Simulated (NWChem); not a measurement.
Species: C2H10AlN; SMILES of its parts CNC.[AlH3]

```xyz
14

Al    -0.0001    -1.5412    -0.0263
H      1.3727    -1.9510     0.7065
H     -1.3730    -1.9510     0.7065
H     -0.0001    -1.5097    -1.6352
C     -1.2210     1.1357    -0.1399
N     -0.0002     0.4937     0.3578
C      1.2211     1.1357    -0.1387
H     -1.2494     2.2094     0.1106
H     -1.2620     1.0231    -1.2328
H     -2.0986     0.6338     0.2890
H     -0.0007     0.5478     1.3786
H      1.2495     2.2093     0.1124
H      1.2629     1.0236    -1.2316
H      2.0983     0.6335     0.2907
```
Atoms are numbered in this order, from 1.

Computed with NWChem. Pople sets run with spherical d functions. Geometry: optimised at PBE0/def2-SVP. Not confirmed as a minimum by frequencies. Atomic charges in e: unrestrained fits to the electrostatic potential beside Mulliken populations; buried atoms are poorly determined by the fit.

For level Hartree-Fock/6-31G*:

```
Item          Result
------------  ------
Mulliken Al1    0.53
Mulliken C5    -0.31
Mulliken N6    -0.82
Mulliken C7    -0.31
```

Problem. Estimate the same quantities for level B3LYP/def2-SVP.

Solution. Mulliken Al1: 0.38
Mulliken C5: 0.10
Mulliken N6: -0.36
Mulliken C7: 0.10
